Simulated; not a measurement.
Results of a calculation; reference values are marked as such.
O II, configuration [He] 2s2 2p3.

Code: a radial shooting solver on a logarithmic mesh with Libxc functionals. Model: scalar-relativistic Kohn-Sham, exchange-only LDA, spin-unpolarised, spherical densities, point nucleus.

Energy parts (hartree):
| part | energy |
|---|---|
| total | -73.42433 |
| kinetic | 73.52739 |
| electron-nucleus | -171.73294 |
| Hartree | 31.59511 |
| exchange | -6.81389 |

Orbitals (lengths in bohr, moments of r in powers of bohr; r(max) is where P^2 peaks):
orbital  occ.  eigenvalue (hartree)    <r^2>  r(max)
1s          2             -19.38847  0.05443  0.1298
2s          2              -1.39061    1.442  0.8577
2p          3              -0.84746    1.601  0.7784

The highest occupied level is 2p at -23.060 eV. Summed over all electrons, <r^2> = 7.798 bohr^2, which gives a Langevin (diamagnetic) susceptibility term of -6.18 x 10^-6 cm^3/mol.

Cost: the run behind this took 0.03 s on one thread (processor not recorded).
